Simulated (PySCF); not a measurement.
Isomers of C2H12GeOSi2, from PBE0-D3(BJ)/def2-SVP geometry optimisation, gas phase in PySCF. One conformer each, no zero-point energy, no frequencies.

Task: Which isomer lies lowest at this level?
A. `[CH3:1][Si@@H:2]([GeH3:3])[CH2:4][SiH2:5][OH:6]` with C1–Si2–C4–Si5 -49°, Si2–C4–Si5–O6 69°, C4–Si5–O6–H -68°: A = 2236, B = 699.5, C = 631.8 MHz, dipole 1.27 D
B. `[CH3:1][CH2:2][O:3][Si@H:4]([SiH3:5])[GeH3:6]` with C1–C2–O3–Si4 -174°, C2–O3–Si4–Si5 -58°: A = 1559, B = 776.7, C = 550.3 MHz, dipole 1.11 D
C. `[CH3:1][CH2:2][O:3][SiH2:4][SiH2:5][GeH3:6]` with C1–C2–O3–Si4 -178°, C2–O3–Si4–Si5 -178°, O3–Si4–Si5–Ge6 -4°: A = 1735, B = 812.1, C = 568.6 MHz, dipole 1.32 D
D. `[CH3:1][O:2][Si@@H:3]([GeH3:4])[CH2:5][SiH3:6]` with C1–O2–Si3–Ge4 172°, O2–Si3–C5–Si6 -45°: A = 1652, B = 870.0, C = 655.0 MHz, dipole 1.81 D
E. `[CH3:1][O:2][Si@@H:3]([SiH3:4])[GeH2:5][CH3:6]` with C1–O2–Si3–Si4 59°, O2–Si3–Ge5–C6 -51°: A = 1782, B = 868.6, C = 709.1 MHz, dipole 0.85 D

Result: A. That is `C[Si@@H]([GeH3])C[SiH2]O`, 20.4 kcal/mol below the next.

| SMILES | mapped SMILES | E (Eh) | relative (kcal/mol) | relative (kJ/mol) | dipole (D) |
| --- | --- | --- | --- | --- | --- |
| C[Si@@H]([GeH3])C[SiH2]O | [CH3:1][Si@@H:2]([GeH3:3])[CH2:4][SiH2:5][OH:6] | -2813.47069 | 0.0 | 0.0 | 1.27 |
| CO[Si@@H]([GeH3])C[SiH3] | [CH3:1][O:2][Si@@H:3]([GeH3:4])[CH2:5][SiH3:6] | -2813.43823 | 20.4 | 85.2 | 1.81 |
| CCO[SiH2][SiH2][GeH3] | [CH3:1][CH2:2][O:3][SiH2:4][SiH2:5][GeH3:6] | -2813.43323 | 23.5 | 98.4 | 1.32 |
| CO[Si@@H]([SiH3])[GeH2][CH3] | [CH3:1][O:2][Si@@H:3]([SiH3:4])[GeH2:5][CH3:6] | -2813.43264 | 23.9 | 99.9 | 0.85 |
| CCO[Si@H]([SiH3])[GeH3] | [CH3:1][CH2:2][O:3][Si@H:4]([SiH3:5])[GeH3:6] | -2813.42976 | 25.7 | 107.5 | 1.11 |

As drawn, the lowest has an O–H bond and an Si–C bond, which the highest lacks; the highest has an Si–Si bond, which the lowest lacks.

Timing: 5 timed runs behind this (PBE0-D3(BJ)/def2-SVP geometry optimisation; inputs of 18 atoms) needed 4.6 to 7.7 min of wall time each (median 5.1 min), on one thread of various Arm Neoverse processors. The hosts were shared with other jobs.
